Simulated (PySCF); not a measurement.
Compound: cis-azobenzene, C₁₂H₁₀N₂.
Numbering: `[cH:1]1[cH:2][cH:3][c:4](/[N:5]=[N:6]\[c:7]2[cH:8][cH:9][cH:10][cH:11][cH:12]2)[cH:13][cH:14]1`

NICS = −σ at a ghost point: NICS(0) at the centroid of the ring atoms, NICS(1) 1 Å to either side along the normal of their mean plane, zz for the tensor component along that normal. Level: GIAO B3LYP/pcSseg-1 (PySCF, non-relativistic, gas phase) on the PBE0-D3(BJ)/def2-SVP geometry, one conformer.

Ring bond lengths (Å): C1–C2 1.395, C2–C3 1.391, C3–C4 1.399, C4–C13 1.401, C13–C14 1.391, C14–C1 1.396; C7–C8 1.399, C8–C9 1.391, C9–C10 1.395, C10–C11 1.396, C11–C12 1.391, C12–C7 1.401.

Task: What do the NICS probes read (ppm)?

Result: 
```json
{"ring": "C1–C2–C3–C4–C13–C14", "type": "6-membered carbocycle; formal bonds all aromatic", "NICS(0)": "-8.5", "NICS(1), two faces": "-10.5 / -10.3", "NICS(1)zz, two faces": "-26.8 / -27.5", "rms pucker (Å)": "0.01", "centre to ring atoms, mean (Å)": "1.40"}
{"ring": "C7–C8–C9–C10–C11–C12", "type": "6-membered carbocycle; formal bonds all aromatic", "NICS(0)": "-8.5", "NICS(1), two faces": "-10.3 / -10.5", "NICS(1)zz, two faces": "-27.5 / -26.8", "rms pucker (Å)": "0.01", "centre to ring atoms, mean (Å)": "1.40"}
```

Task: What can be read from them?

Result: 
- C1–C2–C3–C4–C13–C14: mean NICS(1)zz -27.1 ppm, shielded. For a flat ring without four-coordinate atoms the NICS criterion counts such a value as aromatic.
- C7–C8–C9–C10–C11–C12: mean NICS(1)zz -27.1 ppm, shielded, aromatic by this magnetic criterion (flat ring, no four-coordinate atom).

Task: And the bond-length index? HOMA takes Krygowski's 1993 parameters.

Result: 
- C1–C2–C3–C4–C13–C14: HOMA 0.98 = 1 − EN − GEO, with mean bond length 1.395 Å, EN = α(Ropt − mean)² = 0.014 and GEO = α × variance = 0.004. The geometric and the magnetic index point the same way.
- C7–C8–C9–C10–C11–C12: HOMA 0.98 = 1 − EN − GEO, with mean bond length 1.395 Å, EN = α(Ropt − mean)² = 0.014 and GEO = α × variance = 0.004. The geometric and the magnetic index point the same way.

Task: At the first NICS(1) probe listed for ring C7–C8–C9–C10–C11–C12, 1 Å off the ring, how large is the induced field along the normal in 7.05 T applied along it?

Result: NICSzz × B0 = -27.5 ppm × 7.05 T = -194 μT, against the applied field.

Task: Give the inner angles of the rings.

Result: 
- C1–C2–C3–C4–C13–C14: C1 119.8°, C2 120.2°, C3 119.9°, C4 120.0°, C13 119.6°, C14 120.5°; sum 719.9° against 720° for a flat convex ring.
- C7–C8–C9–C10–C11–C12: C7 120.0°, C8 119.9°, C9 120.1°, C10 119.8°, C11 120.5°, C12 119.5°; sum 719.9° against 720° for a flat convex ring.

Task: How shielded are the nuclei of the rings and their hydrogens (means over atoms taken as equivalent)?

Result: 
| atoms | environment | σ isotropic (ppm) | principal values of the symmetric part, first atom (ppm) |
| --- | --- | --- | --- |
| C1 (×2) | aromatic CH carbon | 46.6 | -63.9, 33.6, 170.0 |
| C2 (×4) | aromatic CH carbon | 44.8 | -69.2, 30.6, 169.9 |
| C3 (×4) | aromatic CH carbon | 51.9 | -56.3, 24.3, 167.8 |
| C4 (×2) | aromatic carbon bearing nitrogen | 20.4 | -71.9, 10.3, 122.8 |
| H on C1 (×2) | aromatic hydrogen | 24.30 | 21.4, 24.9, 26.6 |
| H on C2 (×4) | aromatic hydrogen | 24.16 | 21.1, 24.0, 26.4 |
| H on C3 (×4) | aromatic hydrogen | 24.60 | 21.3, 23.2, 26.5 |

Task: How do the values depend on the level or the medium?

Result: 
```json
{"level": "B3LYP/pcSseg-1, gas", "NICS(0), C1–C2–C3–C4–C13–C14": "-8.5", "mean NICS(1)zz, C1–C2–C3–C4–C13–C14": "-27.1", "NICS(0), C7–C8–C9–C10–C11–C12": "-8.5", "mean NICS(1)zz, C7–C8–C9–C10–C11–C12": "-27.1"}
{"level": "PBE0/pcSseg-1, gas", "NICS(0), C1–C2–C3–C4–C13–C14": "-8.7", "mean NICS(1)zz, C1–C2–C3–C4–C13–C14": "-27.6", "NICS(0), C7–C8–C9–C10–C11–C12": "-8.7", "mean NICS(1)zz, C7–C8–C9–C10–C11–C12": "-27.6"}
```

The geometry is the same throughout.

Conformer computed: `[cH:1]1[cH:2][cH:3][c:4](/[N:5]=[N:6]\[c:7]2[cH:8][cH:9][cH:10][cH:11][cH:12]2)[cH:13][cH:14]1`: C3–C4–N5–N6 -137°, N5–N6–C7–C8 -137°.

Wall-clock times with 24 atoms in the input: B3LYP/pcSseg-1 NMR shielding, 48 s; PBE0/pcSseg-1 NMR shielding, 58 s. They ran on 2 threads of Intel Xeon Platinum 8488C. Each time covers all that its run computed. The machines were shared with other jobs.
